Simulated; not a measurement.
Correlation energies from several functionals, in hartree. Species: Tc [Kr] 4d5 5s2; Kr [Kr]; S4+ [Ne] 3s2; Cl2+ [Ne] 3s2 3p3. All-electron calculation, non-relativistic Kohn-Sham, PBE, spin-polarised, spherical densities, point nucleus. Program: a radial shooting solver on a logarithmic mesh with Libxc functionals. Every spin shell is full or empty, so the densities are truly spherical. Functionals are evaluated on that one density, not self-consistently.

| functional | Tc | Kr | S4+ | Cl2+ |
|---|---|---|---|---|
| PW92 | -3.9374 | -3.2686 | -1.0300 | -1.1953 |
| PZ | -3.9298 | -3.2668 | -1.0281 | -1.1892 |
| Chachiyo | -3.8782 | -3.2210 | -1.0130 | -1.1713 |
| PBE | -2.1461 | -1.7639 | -0.44818 | -0.55402 |
| PBEsol | -2.4443 | -2.0139 | -0.53299 | -0.65103 |
| LYP | -2.0792 | -1.7493 | -0.52079 | -0.60591 |
| P86 | -2.4447 | -2.0059 | -0.51918 | -0.63123 |
| TPSS | -2.1482 | -1.7674 | -0.45297 | -0.56011 |
| B95 | -2.5959 | -2.1117 | -0.55442 | -0.65499 |

Time and hardware: 4 timed runs behind this took 0.09 to 0.16 s of wall time each, on one thread (processor not recorded).
